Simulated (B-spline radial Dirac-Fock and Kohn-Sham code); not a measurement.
# X-ray scattering factor of Pr²⁴⁺

System: praseodymium as Pr²⁴⁺, configuration [Ar] 3d10 4s2 4p5.

Calculated with a radial finite-basis atomic code, using Dirac-Fock densities. f₀ is the Fourier transform of the spherical electron density, S the Waller-Hartree incoherent function, and s = sin θ/λ.

| s (Å⁻¹) | f₀ | S |
| --- | --- | --- |
| 0 | 35.000 | 0.000 |
| 0.08 | 34.807 | 0.195 |
| 0.1 | 34.700 | 0.304 |
| 0.12 | 34.569 | 0.434 |
| 0.15 | 34.332 | 0.670 |
| 0.18 | 34.046 | 0.950 |
| 0.23 | 33.469 | 1.505 |
| 0.28 | 32.778 | 2.150 |
| 0.35 | 31.652 | 3.162 |
| 0.43 | 30.194 | 4.408 |
| 0.53 | 28.219 | 6.000 |
| 0.65 | 25.797 | 7.853 |
| 0.8 | 22.930 | 9.992 |
| 0.98 | 19.946 | 12.268 |
| 1.21 | 16.888 | 14.734 |
| 1.5 | 13.871 | 17.293 |
| 1.84 | 11.016 | 19.824 |
| 2.27 | 8.285 | 22.515 |
| 2.8 | 6.265 | 25.126 |
| 3.46 | 5.070 | 27.495 |
| 4.26 | 4.209 | 29.484 |
| 5.25 | 3.244 | 31.118 |
| 6.48 | 2.286 | 32.343 |

f₀ starts at the number of electrons, 35, and has fallen to half at s ≈ 1.16 Å⁻¹. The sum of ⟨r²⟩ over the electrons is 4.109 bohr².
